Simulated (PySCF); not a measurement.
C₂H₅AlClF. Atoms are numbered in the order given.

```xyz
10

Al     0.2111     0.1347     0.0000
F      1.8666    -0.0419     0.0000
Cl    -0.5054     2.1104     0.0000
C     -0.9642    -1.4129     0.0000
C     -0.2723    -2.7848     0.0000
H     -1.6342    -1.3094     0.8739
H     -1.6342    -1.3094    -0.8739
H      0.3707    -2.9179    -0.8847
H      0.3707    -2.9179     0.8847
H     -1.0047    -3.6092     0.0000
```
Charge 0, spin multiplicity 1.

Geometry: B3LYP-D3(BJ)/def2-SVP. The structure was generated by enumeration; whether it is a known compound was not checked. One conformer was computed; it need not be the lowest.

Level of theory: CAM-B3LYP/def2-TZVP in PySCF.

ESP charges are fitted to the potential on shells at 1.4 to 2.0 van der Waals radii. Atomic charges (e):

| atom | meta-Löwdin | IAO | Löwdin | ESP fit |
|---|---|---|---|---|
| Al1 | 1.10 | 1.24 | -0.20 | 0.83 |
| F2 | -0.54 | -0.57 | -0.03 | -0.41 |
| Cl3 | -0.33 | -0.36 | 0.29 | -0.31 |
| C4 | -0.50 | -0.63 | -0.42 | -0.10 |
| C5 | -0.31 | -0.39 | -0.32 | 0.04 |
| H6 | 0.12 | 0.15 | 0.16 | -0.01 |
| H7 | 0.12 | 0.15 | 0.16 | -0.01 |
| H8 | 0.11 | 0.14 | 0.12 | -0.01 |
| H9 | 0.11 | 0.14 | 0.12 | -0.01 |
| H10 | 0.11 | 0.14 | 0.12 | 0.00 |
